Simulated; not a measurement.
Consider the redistribution: `CC[N](C)[Zr]([OH])([Cl])[Cl]` + `[OH][Al]([Cl])[Cl]` → `[OH][Zr]([OH])([Cl])[Cl]` + `CC[N](C)[Al]([Cl])[Cl]`.

Computed with an electronic-structure code on PBE0-D4/def2-TZVP structures; ΔE is electronic, products minus reactants. CCSD(T)/CBS adds triple-zeta CCSD(T) − MP2 to the extrapolated MP2 energy (def2 sets, frozen cores). def2 core potentials past Kr. For Zr outer-core shells are correlated without core-valence functions, which leaves a few kJ/mol of doubt a bond. One conformer a species, not always the lowest. Close contacts that the SMILES don't draw, and that count in the energies: H···Zr 2.73 Å in `CC[N](C)[Zr]([OH])([Cl])[Cl]`.

```tsv
species	HF/def2-QZVPP energy (Eh)
`CC[N](C)[Zr]([OH])([Cl])[Cl]`	-1214.13272
`[OH][Al]([Cl])[Cl]`	-1236.68539
`[OH][Zr]([OH])([Cl])[Cl]`	-1116.87438
`CC[N](C)[Al]([Cl])[Cl]`	-1333.95118
```

Problem. Work out ΔE.

Solution. ΔE = (-1116.87438) + (-1333.95118) − (-1214.13272) − (-1236.68539) = -0.00745 Eh = -0.20 eV. CCSD(T)/CBS gives -0.05 eV.

Largest T1 diagnostic among the species: 0.016.

In def2-TZVPP, CCSD(T) changes the Hartree–Fock value by +0.19 eV (the triples alone add +0.03 eV) and MP2 changes it by +0.23 eV. The D4 term adds +0.04 eV with B3LYP and +0.03 eV with PBE0; it sums over pairs of atoms, weighted by their polarisabilities, and B3LYP, whose exchange is more repulsive, gets the larger term.

B3LYP here is the variant with VWN-RPA as its local correlation; programs differ in this.

Wall times of runs on species here (5 to 17 atoms): PBE0-D4/def2-TZVPP single point (4 runs), 1.8 to 8.5 s each on 2 to 4 threads, plus one NVIDIA H100 GPU for 2 of the runs; PBE0-D4/def2-TZVP vibrational analysis (2 runs), 37 to 99 s each on 4 threads. They ran on various AMD EPYC and Arm Neoverse processors. The hosts and some GPUs were shared with other jobs. The program was a development build.
